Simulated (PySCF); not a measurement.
C$_{7}$H$_{6}$FNSi: full NMR table

* Formula: C7H6FNSi
* SMILES: N#C/C=C1C=C/C(=C\F)[SiH2]/1
* Point group of the computed structure: Cs
* Degrees of unsaturation: 6
* Carbon signals: 7
* Proton signals: 5

Numbering as in the mapped SMILES `[N:1]#[C:2]/[CH:3]=[C:4]1[CH:5]=[CH:6]/[C:7](=[CH:8]\[F:9])[SiH2:10]/1` (H(Xn): hydrogen on atom n).

Level of theory: geometry: GFN2-xTB, NMR shieldings at PBE0/pcSseg-1/GIAO, in PySCF 2.14.0 with density-fitted response routines (single conformer, gas phase, rapidly exchanging positions averaged, relativity neglected).

References, each an isolated molecule treated in the same way: 1H and 13C and 29Si against TMS; 19F vs CFCl3; 15N vs NH3.

| carbon | δC, type | δH (multiplicity) | HMBC from (2–3 bonds) | span of the C tensor (ppm) |
| --- | --- | --- | --- | --- |
| C2 | 125.2, C | – | H(C3) | 347 |
| C3 | 110.9, CH | 5.92 (s) | H(C5), H(Si10) | 179 |
| C4 | 170.2, C | – | H(C6), H(C5), H(C3), H(Si10) | 241 |
| C5 | 144.7, CH | 6.82 (d) | H(C6), H(C3), H(Si10) | 183 |
| C6 | 148.8, CH | 7.54 (m) | H(C5), H(C8), H(Si10) | 214 |
| C7 | 119.8, C | – | H(C6), H(C5), H(C8), H(Si10) | 172 |
| C8 | 162.2, CH | 6.77 (m) | H(C6), H(Si10) | 137 |

Other nuclei:
| atoms | nucleus | environment | δ (ppm) | σ (ppm) |
| --- | --- | --- | --- | --- |
| H(Si10) | 1H | hydrogen on a silicon bonded to 2 C, in a 5-membered ring | 4.97 | 26.75 |
| F9 | 19F | vinylic fluorine | -82.1 | 253.0 |
| Si10 | 29Si | silicon bonded to 2 C, 2 H, in a 5-membered ring | -53.5 | 402.7 |
| N1 | 15N | nitrile nitrogen | 324.9 | -57.1 |

- Carbon types of the structure: 3 × C, 4 × CH, leaving 2 H on heteroatoms.
- δC 170.2, 119.8: fully substituted alkene carbon.
- δC 162.2, 148.8, 144.7, 110.9: alkene CH; as expected for a trigonal carbon in a double bond.
- δC 125.2: nitrile carbon; C≡N carbons fall here, among the sp2 signals but without a proton.
- δH 7.54, 6.82, 6.77, 5.92: hydrogen on an alkene CH; olefinic region.
- δH 4.97: hydrogen on a silicon bonded to 2 C, in a 5-membered ring.

Splittings by 19F in the carbon and heteronuclear signals aren't shown, as no couplings were computed. Shifts are as computed. Against solution values, carbons near 30 ppm lie about +3 ppm off and those near 130 ppm about +5 ppm. Of 1309 compounds with measured shifts, 239 miss one by over three times the rms of a fit or turn the order of signals round; such compounds aren't used in these exercises. Unscaled 19F shifts against computed CFCl3 carry errors that often reach 10 to 50 ppm. Experimental scales use liquid or dissolved standards, which lie at an offset from isolated NH3 (liquid NH3: subtract about 20 ppm). Unscaled 15N shifts of sp2 nitrogen come out 20 to 40 ppm too high even then. Multiplicities follow the n + 1 count of equivalent neighbours, as no J values were calculated; m marks all less simple cases, F and P coupling included.

The PBE0/pcSseg-1 NMR shielding run behind this (16 atoms in its input) needed 76 s on one thread of Arm Neoverse N1, with a peak memory of 0.91 GiB. The host was shared with other jobs.
